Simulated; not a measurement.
Results of a calculation; reference values are marked as such.
Initial-state core-level shifts of neutral plutonium when its valence configuration changes from [Rn] 5f6 7s2. Level of theory: scalar-relativistic Kohn-Sham, PBEsol, spin-polarised, spherical densities, point nucleus; open shells are filled with parallel spins first (spin-orbit coupling, left out, can overturn this in heavy ions) (a radial shooting solver on a logarithmic mesh with Libxc functionals). Shifts are changes of the shell-averaged eigenvalues in eV (positive: less bound).

\begin{tabular}{lrrrr}
valence & 2s & 3s & 4d & 4f \\ \hline
5f5 7s2 7p1 & -7.159 & -7.413 & -7.363 & -7.390 \\
5f5 6d1 7s2 & -4.546 & -4.835 & -4.782 & -4.813 \\
5f6 7s1 7p1 & -1.369 & -1.368 & -1.369 & -1.369 \\
5f5.5 7s2 7p0.5 & -3.458 & -3.574 & -3.555 & -3.567 \\
5f6 6d1 7p1 & -0.700 & -0.723 & -0.720 & -0.722 \\
5f7 7s1 & +3.767 & +3.918 & +3.910 & +3.925 \\
5f6 6d1 7s1 & +0.668 & +0.631 & +0.640 & +0.636 \\
5f6.5 6d0.5 7p1 & +1.145 & +1.240 & +1.229 & +1.238 \\
5f5.5 6d0.5 7s2 & -2.219 & -2.354 & -2.331 & -2.346 \\
\end{tabular}

Time and hardware: 10 timed runs behind this needed 0.51 to 2.7 s of wall time each (median 0.52 s), on one thread (processor not recorded).
